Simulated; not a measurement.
Two structures of C2H6F2Si, singlet, reached by relaxing down either side of one saddle point (PBE0-D4/def2-TZVP). Energies are electronic, without zero-point energy. Computed with an electronic-structure code (basis: def2-TZVPP and def2-QZVPP); correlated methods freeze the cores. Extrapolation: Hartree–Fock as exp(−7.88 √X), correlation as X^−2.97. First:

```xyz
11
angstrom
Si -0.9673 0.8761 -0.5945
C 0.6735 0.1490 -0.1601
C 0.5743 -1.0351 0.8015
H 0.0876 -0.7531 1.7390
F -0.7811 2.0753 -1.6236
F -1.8663 -0.2196 -1.3198
H -1.7394 1.3854 0.5595
H 1.2888 0.9473 0.2706
H 1.1698 -0.1467 -1.0911
H 1.5630 -1.4249 1.0524
H -0.0031 -1.8535 0.3660
```

Second:

Si1  (-1.559, 0.888, -0.297)
C2  (1.667, -0.267, -0.040)
C3  (1.005, -1.210, 0.615)
H4  (-1.715, 0.107, 0.942)
F5  (-2.921, 1.666, -0.556)
F6  (-1.361, -0.101, -1.524)
H7  (-0.470, 1.880, -0.288)
H8  (2.259, 0.479, 0.480)
H9  (1.648, -0.210, -1.123)
H10  (1.027, -1.274, 1.698)
H11  (0.419, -1.958, 0.093)
(Å)

Question: Which bonds change from the first to the second?

Answer: C₂H₆F₂Si (CC[SiH](F)F) → SiH₂F₂ ([F][SiH2][F]) + C₂H₄ (C=C); bonds formed: Si1–H4; bonds broken: Si1–C2, C3–H4.

Question: Give the saddle point's structure and its height above each. (Judge from chemistry; the value comes from the calculation.)

Answer: By the calculation: 350.2 kJ/mol above the first and 209.5 kJ/mol above the second (CCSD(T) at an estimated basis limit (MP2 extrapolated from triple and quadruple zeta, plus CCSD(T) − MP2 in triple zeta)).
Si1  (-0.871, 0.646, -0.274)
C2  (1.099, 0.032, -0.284)
C3  (0.496, -0.906, 0.575)
H4  (-1.037, -0.379, 0.911)
F5  (-2.000, 1.639, -0.862)
F6  (-1.150, -0.459, -1.445)
H7  (-0.416, 1.653, 0.722)
H8  (1.775, 0.763, 0.136)
H9  (1.278, -0.267, -1.311)
H10  (0.674, -0.865, 1.644)
H11  (0.151, -1.857, 0.188)
(Å)

No T1 diagnostic of these runs exceeds 0.016.

Labels in which every atom is bracketed show which atoms are joined, not bond orders.

For scale, one of the runs: CCSD(T)/def2-TZVPP, 250 basis functions, launched by `dft run in.yaml --threads 8 --pin off --events-out ev --progress --plain --max-ram 19148MiB`. The run took 100 s on 8 CPU threads of an Arm Neoverse V1 (shared host), with 5.6 GiB of host memory at its peak.
